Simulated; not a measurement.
Reactions of `CO[Si](F)(Cl)SC`.

Isolated molecules relaxed with PBE0-D4/def2-TZVP; ΔE leaves out vibrations. CBS: MP2 limit from def2 TZ/QZ plus the TZ coupled-cluster correction, frozen cores. This one scheme is used for every species. Functionals use def2-TZVPP. Open shells (•) are unrestricted, without spin–orbit coupling. Elements past krypton have def2 core potentials. For Br, In, Se outer-core shells are correlated without core-valence functions, which leaves a few kJ/mol of doubt a bond. Scalar relativity is left out up to krypton. One conformer a species, not always the lowest.

```json
{"reaction": "`CO[Si](F)(Cl)SC` + H₂ → `CO[SiH](F)SC` + HCl", "PBE-D4 (eV)": "0.88", "ωB97M-V (eV)": "0.89", "CCSD/CBS(def2) (eV)": "0.82", "CCSD(T)/CBS(def2) (eV)": "0.86"}
{"reaction": "`CO[Si](F)(Cl)SC` + `C=[C](N)[AlH2]` → `CO[Si](N)(F)Cl` + `C=[C]([AlH2])SC`", "PBE-D4 (eV)": "-0.21", "ωB97M-V (eV)": "-0.32", "CCSD/CBS(def2) (eV)": "-0.39", "CCSD(T)/CBS(def2) (eV)": "-0.38"}
{"reaction": "`CO[Si](F)(Cl)SC` + `[Cl][In]([Cl])[Br]` → `CS[Si](F)(Cl)Cl` + `C[O][In]([Cl])[Br]`", "PBE-D4 (eV)": "0.93", "ωB97M-V (eV)": "1.10", "CCSD/CBS(def2) (eV)": "1.10", "CCSD(T)/CBS(def2) (eV)": "1.04"}
{"reaction": "`CO[Si](F)(Cl)SC` + H₂Se → `CO[Si](F)(Cl)[SeH]` + CH₃SH", "PBE-D4 (eV)": "0.05", "ωB97M-V (eV)": "0.05", "CCSD/CBS(def2) (eV)": "0.01", "CCSD(T)/CBS(def2) (eV)": "0.02"}
{"reaction": "`CO[Si](F)(Cl)SC` → `C[O]`• + `CS[Si](F)Cl`•", "PBE-D4 (eV)": "4.95", "ωB97M-V (eV)": "5.37", "CCSD/CBS(def2) (eV)": "5.41", "CCSD(T)/CBS(def2) (eV)": "5.50"}
{"reaction": "`CO[Si](F)(Cl)SC` + HCl → `CS[Si](F)(Cl)Cl` + CH₃OH", "PBE-D4 (eV)": "0.07", "ωB97M-V (eV)": "0.16", "CCSD/CBS(def2) (eV)": "0.19", "CCSD(T)/CBS(def2) (eV)": "0.17"}
{"reaction": "`CO[Si](F)(Cl)SC` + `C=C1C=C1O` → `C=C1C=C1OC` + `CO[Si](F)(S)Cl`", "PBE-D4 (eV)": "0.33", "ωB97M-V (eV)": "0.31", "CCSD/CBS(def2) (eV)": "0.31", "CCSD(T)/CBS(def2) (eV)": "0.31"}
{"reaction": "`CO[Si](F)(Cl)SC` → `[CH2]` (triplet) + `CO[Si](F)(S)Cl`", "PBE-D4 (eV)": "4.48", "ωB97M-V (eV)": "4.41", "CCSD/CBS(def2) (eV)": "4.26", "CCSD(T)/CBS(def2) (eV)": "4.38"}
{"reaction": "`CO[Si](F)(Cl)SC` + `CN1B[SiH2]1` → `CN1B[SiH]1C` + `CO[Si](F)(S)Cl`", "PBE-D4 (eV)": "-0.55", "ωB97M-V (eV)": "-0.59", "CCSD/CBS(def2) (eV)": "-0.58", "CCSD(T)/CBS(def2) (eV)": "-0.58"}
{"reaction": "`CO[Si](F)(Cl)SC` + `[OH][AlH][OH]` → `CS[SiH](F)Cl` + `C[O][Al]([OH])[OH]`", "PBE-D4 (eV)": "-0.17", "ωB97M-V (eV)": "-0.13", "CCSD/CBS(def2) (eV)": "-0.19", "CCSD(T)/CBS(def2) (eV)": "-0.17"}
```

Largest T1 diagnostic: 0.019, for `C[O]`•.

Wall-clock times of runs on species here (2 to 13 atoms): PBE-D4/def2-TZVPP single point (25 runs), 0.1 to 6.5 s each on 2 to 4 threads, plus one NVIDIA H100 GPU for 4 of the runs; B97M-V/def2-TZVPP single point (19 runs), 0.15 to 20 s each on 2 to 4 threads; CCSD(T)/def2-TZVPP single point (25 runs), 0.1 s to 4.6 min each on 2 to 4 threads, plus one NVIDIA H100 GPU for 6 of the runs; PBE0-D4/def2-TZVP vibrational analysis (19 runs), 0.15 s to 5.4 min each on 2 to 4 threads, plus one NVIDIA H100 GPU for one of the runs. They ran on various AMD EPYC, Arm Neoverse and Intel Xeon processors (where recorded). Some hosts and some GPUs were shared, so the times are rough. The program was a development build.
